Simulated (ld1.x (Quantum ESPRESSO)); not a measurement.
## arsenic: PAW pseudisation with PBEsol, scalar-relativistic reference atom.

As (Z = 33), PAW, made with ld1.x (Quantum ESPRESSO) 7.5 (PBEsol, scalar-relativistic). Core [Ar] 3d10, reference 4s1 4p4. Waves: 4s (bound): rcut 1.15, rcutus 1.35 bohr; 4s channel at 4.05 Ry: rcut 1.15, rcutus 1.35 bohr; 4p (bound): rcut 1.55, rcutus 1.95 bohr; 4p channel at 0.95 Ry: rcut 1.55, rcutus 1.95 bohr. Local part: all-electron potential smoothed inside 1.50 bohr (lloc = -1). Core correction: Bessel-smoothed model core inside 0.80 bohr. Augmentation charge: PSQ, inside the norm-conserving radii.

All-electron outer shells of the reference configuration (PBEsol, scalar-relativistic, ld1.x):

```
shell  level (eV)  outermost node (bohr)  outermost maximum (bohr)
   3p     -135.16                   0.22                      0.52
   3d      -42.29                      –                      0.47
   4s      -15.38                   0.73                      1.61
   4p       -5.84                   0.78                      1.95
```

**Question.** Is a potential produced?

**Answer.** No. ld1.x (Quantum ESPRESSO) 7.5 stopped with "new_paw_hamiltonian: negative rho": the pseudo-density turned negative during the self-consistent test, most likely because a state had been found with a wrong node count and its wave set to zero before. Before that it printed "Warning: n=1, l=0 expected 0 nodes, found 1".

The run behind this lasted 1.5 s of wall time on one thread (processor not recorded).
